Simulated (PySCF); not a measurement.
C₄H₉ClSi, SMILES [SiH3]C[C@@H]1C[C@@H]1Cl.

Geometry: B3LYP-D3(BJ)/def2-SVP. The structure was generated by enumeration; whether it is a known compound was not checked. The values are those of a single conformer.

Two levels are set side by side: PBE/def2-TZVP (PySCF) and HF/def2-TZVP (PySCF). Same geometry, gas phase. Differences are taken from unrounded values.

```csv
quantity,PBE
orbital gap (eV),5.94
highest occupied level (eV),-6.40
lowest empty level (eV),-0.45
dipole moment (D),1.39
mean polarisability (bohr³),87.7
```

Task: These are the PBE values. What does HF give? (An estimate is asked for; the answer gives what the named calculation found.)

Result: 
```tsv
quantity	HF	PBE minus HF
orbital gap (eV)	13.96	-8.02
highest occupied level (eV)	-10.61	4.21
lowest empty level (eV)	3.35	-3.81
dipole moment (D)	1.65	-0.27
mean polarisability (bohr³)	79.9	7.8
```

PBE's occupied levels lie high since its potential decays too fast outside the molecule; exact exchange lowers them and widens the gap. PBE's more diffuse valence density responds more strongly to a field. Differences between two approximate levels are no errors against the true value.

Rough cost on one machine, each run with all the roots and properties that it gave: HF against PBE about 1/3.
